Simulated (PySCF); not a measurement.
C2H6O2, SMILES OCCO (connectivity only; charge and spin as stated), charge +1, multiplicity 2. Atoms are numbered in the order given.

```xyz
10

O      1.2196    -0.3135     0.4727
C      0.6502     0.6686    -0.3290
C     -0.8330     0.3462    -0.4236
O     -1.2121    -0.7602     0.2878
H      2.1890    -0.2042     0.5875
H      0.8067     1.7020     0.0876
H      1.1208     0.7152    -1.3490
H     -1.4973     1.2116    -0.1221
H     -1.1855     0.2215    -1.4935
H     -0.3968    -1.1457     0.7219
```
Charge +1, spin multiplicity 2.

Geometry: PBE-D3(BJ)/def2-SVP. The geometry has at least one imaginary mode, so it is a saddle point at that level. The spin state was assumed, not searched. Other conformers were not sampled.

All values below come from PBE/def2-TZVP in PySCF.

ESP charges are fitted to the potential on shells at 1.4 to 2.0 van der Waals radii. Atomic charges (e):

| atom | Mulliken | meta-Löwdin | Löwdin | ESP fit | Mulliken spin |
|---|---|---|---|---|---|
| O1 | -0.33 | -0.37 | [?] | -0.41 | 0.20 |
| C2 | -0.08 | -0.01 | [?] | -0.05 | 0.02 |
| C3 | -0.09 | 0.01 | [?] | 0.09 | 0.04 |
| O4 | -0.15 | -0.23 | [?] | -0.24 | 0.41 |
| H5 | 0.38 | 0.40 | [?] | 0.48 | 0.00 |
| H6 | 0.21 | 0.19 | [?] | 0.17 | 0.07 |
| H7 | 0.21 | 0.19 | [?] | 0.17 | 0.06 |
| H8 | 0.24 | 0.22 | [?] | 0.18 | 0.10 |
| H9 | 0.24 | 0.22 | [?] | 0.19 | 0.11 |
| H10 | 0.37 | 0.38 | [?] | 0.43 | -0.01 |

Question: Fill in the missing entries. (Estimate from the structure and the level; the computed values follow.)

Answer: 
- O1, Löwdin: 0.12
- C2, Löwdin: -0.32
- C3, Löwdin: -0.30
- O4, Löwdin: 0.25
- H5, Löwdin: 0.23
- H6, Löwdin: 0.19
- H7, Löwdin: 0.18
- H8, Löwdin: 0.21
- H9, Löwdin: 0.21
- H10, Löwdin: 0.23

Computed Mayer and Wiberg (Löwdin basis) orders of the bonds:
```
bond    Mayer  Wiberg
------  -----  ------
O1–C2    1.07    1.62
C2–C3    1.03    1.28
C3–O4    1.18    1.72
O1–H5    0.84    0.96
C2–H6    0.87    0.81
C2–H7    0.88    0.81
C3–H8    0.84    0.78
C3–H9    0.84    0.77
O4–H10   0.79    0.90
```
